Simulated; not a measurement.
`C[BH][ZnH]` + `N=CO` → `O/C=[N]/[ZnH]` + `BC` at 700 K and 1 bar (cleavage of the Zn–B bond).

Isolated molecules relaxed with PBE0-D4/def2-TZVP; ΔE leaves out vibrations. CCSD(T)/CBS is the MP2 limit (def2-TZVPP, def2-QZVPP) plus CCSD(T) − MP2 in def2-TZVPP, frozen cores. This one scheme is used for every species. Scalar relativity is left out up to krypton. Each species was taken in one conformer, which may not be the lowest.

```
        species  CCSD(T)/CBS energy (Eh)  H − E (kJ/mol)  S (J/(mol·K))
   `C[BH][ZnH]`              -1844.18606           200.1          391.6
         `N=CO`               -169.71775           160.4          306.3
`O/C=[N]/[ZnH]`              -1948.09320           165.9          389.2
           `BC`                -65.83255           189.6          311.0
```

H − E and S are ideal-gas, rigid-rotor, harmonic terms from PBE0-D4/def2-TZVP, for one conformer and one mirror image of each species. 1 Eh = 2625.50 kJ/mol, R = 8.31446 J/(mol·K).

**Question.** By hand: ΔE, ΔH, ΔS and ΔG.

**Answer.** ΔE = (-1948.09320) + (-65.83255) − (-1844.18606) − (-169.71775) = -0.02194 Eh = -57.6 kJ/mol. Δ(H − E) = 165.9 + 189.6 − 200.1 − 160.4 = -5.0, so ΔH = -62.6 kJ/mol. ΔS = 389.2 + 311.0 − 391.6 − 306.3 = 2.3 J/(mol·K). ΔG = -62.6 − 700 × (2.3)/1000 = -64.2 kJ/mol.

**Question.** By hand: the equilibrium constant, and the temperature at which ΔG would vanish if ΔH and ΔS stayed fixed.

**Answer.** log₁₀ K = −ΔG/(RT ln 10) = 4.8. ΔH and −TΔS have one sign here, so there is no such temperature. One of them is within its doubt of zero, so this could turn.

The number of gas molecules stays the same, so ΔS is small and ΔH decides. A doubt of 5 kJ/mol in ΔE shifts log₁₀ K by 0.4 here. Other conformers and mirror images would add mixing entropy, several J/(mol·K) or more a flexible species. These are equilibria of isolated gas molecules and say nothing of rates. Largest T1 diagnostic: 0.017 (customary marks: 0.02 for closed shells, 0.045 for open ones).

Wall-clock times of runs on species here (6 to 8 atoms): PBE0-D4/def2-TZVPP single point (4 runs), 0.85 to 3.1 s each on 2 threads; CCSD(T)/def2-TZVPP single point (2 runs), 7 to 8 s each on 2 threads; PBE0-D4/def2-TZVP relaxation (4 runs), 8 to 32 s each on 2 threads; PBE0-D4/def2-TZVP vibrational analysis (4 runs), 23 s to 1.7 min each on 2 threads; CCSD(T)/def2-QZVPP single point (2 runs), 6.5 s to 9.2 min each on 2 threads, plus one NVIDIA H100 GPU for one of the runs. They ran on various Arm Neoverse and Intel Xeon processors (where recorded). Some hosts and some GPUs were shared, and the program was a development build.
